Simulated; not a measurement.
Reactions of `C[SiH2][CH2][GeH3]`.

Gas-phase electronic energies from the program, PBE0-D4/def2-TZVP geometries. CBS: MP2 limit from def2 TZ/QZ plus the TZ coupled-cluster correction, frozen cores. This one scheme is used for every species, atoms too. No spin–orbit coupling; open shells (•) take unrestricted orbitals. Spin–orbit coupling would lower the free atoms: a little for C, Si; clearly for Ge. For Ge outer-core shells are correlated without core-valence functions, so the limit isn't a true one: a few kJ/mol of doubt a bond, and 10 to 20 or more in all where bonds break to atoms. Scalar relativity is left out up to krypton. Each species was taken in one conformer, which may not be the lowest.

Q: Order these by ΔE at CCSD(T)/CBS, lowest first. (Estimate.)
A. `C[SiH2][CH2][GeH3]` → `[CH3][GeH3]` + `C[SiH]`
B. `C[SiH2][CH2][GeH3]` + `CO[SiH2]S` → `CO[SiH2][S][GeH3]` + `C[SiH2]C`
C. `C[SiH2][CH2][GeH3]` → 2 C• + Ge• + 10 H• + Si•
D. `C[SiH2][CH2][GeH3]` + NH₃ → `C[SiH2]N` + `[CH3][GeH3]`

A: B (-0.62 eV), D (-0.41 eV), A (+2.48 eV), C (+48.42 eV).

Largest T1 diagnostic: 0.012, for `C[SiH]`.

Wall-clock times of runs on species here: PBE0-D4/def2-TZVP vibrational analysis (6 runs), 7.5 to 96 s each. They ran on 2 threads of AMD EPYC 7R13 (where recorded), plus one NVIDIA H100 GPU for one of the runs. Some shared hosts and GPUs; development build.
